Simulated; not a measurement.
Reactions of `C[SiH](O)I`.

Computed with an electronic-structure code on PBE0-D4/def2-TZVP structures; ΔE is electronic, products minus reactants. CCSD(T)/CBS adds triple-zeta CCSD(T) − MP2 to the extrapolated MP2 energy (def2 sets, frozen cores). This one scheme is used for every species, atoms too. Functionals use def2-TZVPP. Open shells (•) are unrestricted, without spin–orbit coupling. Spin–orbit coupling would lower the free atoms: a little for C, O, Si; strongly for I. Elements past krypton have def2 core potentials. For I, Se, Sn outer-core shells are correlated without core-valence functions, so the limit isn't a true one: a few kJ/mol of doubt a bond, and 10 to 20 or more in all where bonds break to atoms. Scalar relativity is left out up to krypton. Each species was taken in one conformer, which may not be the lowest.

```
                                                         reaction  MP2/CBS(def2) (kJ/mol)  ωB97M-V (kJ/mol)  CCSD/CBS(def2) (kJ/mol)
`C[SiH](O)I` + `C[O][SnH2][SeH]` → `C[O][SnH2][Se]C` + `O[SiH2]I`                      62                66                       63
      `C[SiH](O)I` + `N[SiH](O)F` → `C[Si@H](O)N[Si@@H](O)F` + HI                      27                13                       18
                         `C[SiH](O)I` → C• + 5 H• + I• + O• + Si•                    3243              3170                     3145
               `C[SiH](O)I` + `O[SiH3]` → `C[SiH](O)O[SiH3]` + HI                     -25               -38                      -38
                             `C[SiH](O)I` + H₂ → `O[SiH2]I` + CH₄                      -8               -13                      -18
                                     `C[SiH](O)I` → HI + `C[Si]O`                     311               274                      284
                                   `C[SiH](O)I` → `OI` + `C[SiH]`                     614               570                      577
     `C[SiH](O)I` + `C[Si](O)(O)O` → `C[SiH](O)O[Si](C)(O)O` + HI                     -22               -35                      -35
                    `C[SiH](O)I` + SiH₄ → `C[SiH]([SiH3])I` + H₂O                      99               104                       97
                        `C[SiH](O)I` + `CF` → `O[SiH](I)CF` + CH₄                      21                17                       20
```

Q: Give the CCSD(T)/CBS values in the same order. (Estimate.)

A: The calculation gave: 62, 18, 3188, -35, -13, 285, 576, -32, 94, 19 kJ/mol.

Largest T1 diagnostic: 0.014, for `C[Si]O`.

Wall-clock times of runs on species here (2 to 18 atoms): PBE0-D4/def2-TZVPP single point (21 runs), 0.05 to 14 s each on 2 to 4 threads, plus one NVIDIA H100 GPU for 4 of the runs; wB97M-V/def2-TZVPP single point (21 runs), 0.15 to 27 s each on 2 to 4 threads, plus one NVIDIA H100 GPU for 4 of the runs; CCSD(T)/def2-TZVPP single point (21 runs), 0.1 s to 3.3 min each on 2 to 4 threads, plus one NVIDIA H100 GPU for 6 of the runs; PBE0-D4/def2-TZVP relaxation (21 runs), 0.15 s to 1.9 min each on 2 to 4 threads, plus one NVIDIA H100 GPU for 4 of the runs. They ran on various AMD EPYC and Arm Neoverse processors (where recorded). Some hosts and some GPUs were shared, so the times are rough. The program was a development build.
